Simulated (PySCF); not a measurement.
## Exercise with solution: dipole moment from atomic charges

Al(F)(Cl)2(OH2) (AlCl2FH2O), SMILES O.[Cl][Al]([F])[Cl] (of its parts, which are bonded in the computed structure), neutral, multiplicity 1. Atoms are numbered in the order given.

```xyz
7

Al     0.2571    -0.0860    -0.0809
F      1.7296    -0.8687    -0.2431
Cl    -0.1477     0.7975     1.8064
Cl    -0.5505     0.8054    -1.8033
O     -0.7270    -1.7563     0.2350
H     -1.1144    -1.7580     1.1278
H     -0.1085    -2.5056     0.1790
```
Charge 0, spin multiplicity 1.

The structure is a stationary point at B3LYP-D3(BJ)/def2-SVP. The structure was generated by enumeration; whether it is a known compound was not checked.

Charges (e) from PBE/def2-TZVP (PySCF):

```tsv
atom	IAO	Mulliken
Al1	1.102	0.524
F2	-0.575	-0.324
Cl3	-0.388	-0.273
Cl4	-0.362	-0.246
O5	-0.589	-0.419
H6	0.405	0.365
H7	0.407	0.372
```

The dipole moment of the full density is 4.95 D.

Question: What dipole moment does each set of point charges give, and which comes closer to that of the density?

Answer: 
μ = Σ q r, and 1 e Å = 4.8032 D.
IAO: Σ q r = (-0.522, -0.894, 0.394) e Å, |μ| = 5.32 D.
Mulliken: Σ q r = (-0.392, -1.017, 0.367) e Å, |μ| = 5.53 D.
IAO comes closer in size. Point charges leave out the atoms' own dipoles (lone pairs, polarised bonds); fits to the potential absorb them, partitions of the density don't.
